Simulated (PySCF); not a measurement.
Calculated NMR data

How the numbers were obtained: GIAO PBE0/pcSseg-1 shieldings, geometry from GFN2-xTB, in PySCF 2.14 (equivalent nuclei averaged, in vacuum, a single conformation, non-relativistic).

References, each an isolated molecule treated in the same way: TMS for 1H (σ = 31.72 ppm) and 13C (σ = 186.93 ppm). Splittings of carbon signals by F and P are missing where no couplings were computed. Where no couplings were computed, multiplicities follow the n + 1 count of equivalent neighbours, and m marks all less simple cases (inequivalent or close neighbours, rings, F or P nearby). Shifts are as computed. Against solution values, carbons near 30 ppm lie about +3 ppm off and those near 130 ppm about +5 ppm. Of 1211 compounds with measured shifts, 218 miss one by over three times the rms of a fit or turn the order of signals round; such compounds aren't used in these exercises.

Compound 1 (C4H5FO3Si). 1H NMR (600 MHz, computed): δ 8.19 (m, 1H), 7.42 (m, 1H), 6.79 (m, 1H), 6.06 (m, 1H), 5.13 (m, 1H). 13C{1H} NMR (computed): δ 223.9, 162.6, 140.1, 136.9. Structure: `C=CC(=O)[Si@H](F)OC=O`.

Compound 2 (C6HF5). 1H NMR (600 MHz, computed): δ 7.17 (m, 1H). 13C{1H} NMR (computed): δ 156.3 (C), 153.1 (C), 147.9 (C), 107.6 (CH). Structure: C6HF5 (F-2,6) (Fc1cc(F)c(F)c(F)c1F).

Compound 3 (C6H3F3O2). 1H NMR (600 MHz, computed): δ 6.13 (m, 1H), 5.78 (m, 1H), 5.78 (m, 1H). 13C{1H} NMR (computed): δ 168.4 (C), 163.4 (C), 161.4 (C), 120.2 (C), 109.3 (CH), 109.1 (CH2). Structure: SMILES C=C(F)C1=CC(F)(F)C(=O)O1.

Time and hardware: 3 timed runs behind this (PBE0/pcSseg-1 NMR shielding; inputs of 12 to 14 atoms) took 30 to 64 s of wall time each, on one thread of Arm Neoverse V2 (where recorded). Some hosts were shared, so the times are rough.
